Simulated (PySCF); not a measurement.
# Computed vibrations of [Re(CH3)6]+

[Re(CH3)6]+ (singlet). PySCF 2.14.0, RKS PBE, Re def2-SVP with ECP60, C def2-SVP, H def2-SVP; non-relativistic Hamiltonian with scalar-relativistic core potentials where named; density fitting; no spin-orbit coupling. Central differences of gradients.

```xyz
25

Re    0.0000    0.0000    0.0921
C     1.8109   -0.1174    1.0961
H     2.4868    0.7467    0.9427
H     1.4215   -0.0921    2.1430
H     2.3696   -1.0615    0.9427
C    -0.8038    1.6270    1.0961
H    -1.8900    1.7803    0.9427
H    -0.6310    1.2771    2.1430
H    -0.2655    2.5828    0.9427
C    -1.0071   -1.5096    1.0961
H    -0.5967   -2.5269    0.9427
H    -0.7905   -1.1850    2.1430
H    -2.1040   -1.5214    0.9427
C     1.5091   -0.0978   -1.4828
H     1.1465   -0.0743   -2.5217
H     2.1777    0.7672   -1.2995
H     2.0605   -1.0419   -1.2995
C    -0.6698    1.3558   -1.4828
H    -0.5089    1.0301   -2.5217
H    -1.7533    1.5024   -1.2995
H    -0.1279    2.3054   -1.2995
C    -0.8392   -1.2580   -1.4828
H    -0.6376   -0.9558   -2.5217
H    -0.4244   -2.2696   -1.2995
H    -1.9326   -1.2635   -1.2995
```

Run from Python with OMP_NUM_THREADS=4. Where DIIS fails, smearing, a level shift and second-order steps follow.
It took 7.7 min on 4 threads of Arm Neoverse V2, with other jobs on the host.

What are the harmonic wavenumbers and infrared intensities?

Modes are labelled in C3v; negative numbers are unstable modes, those under 60 cm⁻¹ near the noise; a finer grid moves soft modes by up to 10 cm⁻¹.
| cm⁻¹ | km/mol | symmetry |
| --- | --- | --- |
| -120 | – | a2 |
| -29 | – | e |
| -29 | – | e |
| 83 | 0.0 | a2 |
| 201 | 0.0 | a2 |
| 208 | 0.3 | e |
| 208 | 0.3 | e |
| 220 | 1.8 | e |
| 220 | 1.8 | e |
| 286 | 0.7 | a1 |
| 316 | 0.2 | e |
| 316 | 0.2 | e |
| 378 | 0.2 | e |
| 378 | 0.2 | e |
| 429 | 4.4 | a1 |
| 440 | 9.5 | e |
| 440 | 9.5 | e |
| 486 | 0.2 | a1 |
| 505 | 13.4 | e |
| 505 | 13.4 | e |
| 566 | 7.8 | a1 |
| 632 | 0.0 | a2 |
| 641 | 0.8 | e |
| 641 | 0.8 | e |
| 706 | 12.5 | e |
| 706 | 12.5 | e |
| 770 | 22.6 | a1 |
| 787 | 3.1 | e |
| 787 | 3.1 | e |
| 795 | 0.0 | a2 |
| 836 | 15.6 | a1 |
| 840 | 2.9 | e |
| 840 | 2.9 | e |
| 1159 | 1.1 | e |
| 1159 | 1.1 | e |
| 1178 | 0.8 | e |
| 1178 | 0.8 | e |
| 1182 | 0.7 | a1 |
| 1233 | 15.4 | a1 |
| 1298 | 0.0 | a2 |
| 1324 | 11.7 | e |
| 1324 | 11.7 | e |
| 1329 | 4.4 | e |
| 1329 | 4.4 | e |
| 1344 | 15.5 | a1 |
| 1361 | 8.5 | e |
| 1361 | 8.5 | e |
| 1365 | 0.0 | a2 |
| 1386 | 4.2 | a1 |
| 1404 | 19.5 | e |
| 1404 | 19.5 | e |
| 2923 | 27.4 | e |
| 2923 | 27.4 | e |
| 2948 | 10.0 | a1 |
| 2974 | 0.1 | e |
| 2974 | 0.1 | e |
| 2979 | 1.3 | a1 |
| 3051 | 0.9 | e |
| 3051 | 0.9 | e |
| 3062 | 0.2 | a1 |
| 3082 | 0.0 | a2 |
| 3083 | 3.0 | e |
| 3083 | 3.0 | e |
| 3103 | 0.0 | a2 |
| 3106 | 3.7 | e |
| 3106 | 3.7 | e |
| 3138 | 1.2 | e |
| 3138 | 1.2 | e |
| 3148 | 19.5 | a1 |

Is this a minimum?

No: 3 unstable; the lowest moves the atoms so:
```
Re   0.00  0.00  0.00
C    0.00  0.04  0.00
H   -0.17  0.20  0.13
H   -0.01 -0.18  0.00
H    0.19  0.18 -0.13
C   -0.04 -0.02  0.00
H   -0.09 -0.25  0.13
H    0.16  0.08  0.00
H   -0.25  0.08 -0.13
C    0.04 -0.02  0.00
H    0.26  0.04  0.13
H   -0.15  0.10  0.00
H    0.06 -0.26 -0.13
C    0.00 -0.06  0.00
H    0.01  0.07  0.00
H    0.15 -0.18  0.06
H   -0.17 -0.16 -0.06
C    0.05  0.02  0.00
H   -0.06 -0.03  0.00
H    0.09  0.22  0.06
H    0.23 -0.06 -0.06
C   -0.05  0.03  0.00
H    0.06 -0.04  0.00
H   -0.23 -0.03  0.06
H   -0.06  0.23 -0.06
```
